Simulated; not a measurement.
Reactions of `FB1CC1[SiH3]`.

Isolated molecules relaxed with PBE0-D4/def2-TZVP; ΔE leaves out vibrations. CBS: MP2 limit from def2 TZ/QZ plus the TZ coupled-cluster correction, frozen cores. This one scheme is used for every species, atoms too. DFT in def2-TZVPP. No spin–orbit coupling; open shells (•) take unrestricted orbitals. Spin–orbit coupling would lower the free atoms: a little for B, C, F, Si. Elements past krypton have def2 core potentials. For As, Sn outer-core shells are correlated without core-valence functions, so the limit isn't a true one: a few kJ/mol of doubt a bond, and 10 to 20 or more in all where bonds break to atoms. Scalar relativity is left out up to krypton. One conformer a species, not always the lowest.

| reaction | CCSD(T)/CBS(def2) (kcal/mol) |
| --- | --- |
| `FB1CC1[SiH3]` → `C[C@H]1B[Si@@H]1F` | 11.2 |
| `FB1CC1[SiH3]` + `CO[AsH2]` → `CO[AsH][SiH3]` + `FB1CC1` | 0.1 |
| `FB1CC1[SiH3]` + `NC(N)O` → `NC(O)N[SiH3]` + `FB1CC1` | -7.0 |
| `FB1CC1[SiH3]` + H–F → `FB1CC1F` + SiH₄ | ? |
| `FB1CC1[SiH3]` + HCl → `FB1CC1Cl` + SiH₄ | ? |
| `FB1CC1[SiH3]` + `CB(O)S` → `CB(S)O[SiH3]` + `FB1CC1` | -16.3 |
| `FB1CC1[SiH3]` + `[OH][SnH3]` → `[SiH3][O][SnH3]` + `FB1CC1` | -21.4 |
| `FB1CC1[SiH3]` + HCl → `[SiH3]C1CB1Cl` + H–F | 7.5 |
| `FB1CC1[SiH3]` → `FB1CC1` + `[SiH2]` | 60.4 |
| `FB1CC1[SiH3]` → B• + 2 C• + F• + 6 H• + Si• | ? |

**Question.** Fill in the missing values. (An estimate is asked.)

**Answer.** Computed: `FB1CC1[SiH3]` + H–F → `FB1CC1F` + SiH₄: +30.7 kcal/mol; `FB1CC1[SiH3]` + HCl → `FB1CC1Cl` + SiH₄: +20.8 kcal/mol; `FB1CC1[SiH3]` → B• + 2 C• + F• + 6 H• + Si•: +994.9 kcal/mol.

Largest T1 diagnostic: 0.014, for `[SiH2]`.

Wall times of runs on species here (2 to 13 atoms): PBE0-D4/def2-TZVPP single point (18 runs), 0.15 to 8 s each; PBE0-D4/def2-TZVP vibrational analysis (15 runs), 0.9 s to 13 min each. They ran on 2 to 4 threads of various AMD EPYC and Arm Neoverse processors (where recorded). Some hosts were shared with other jobs. The program was a development build.
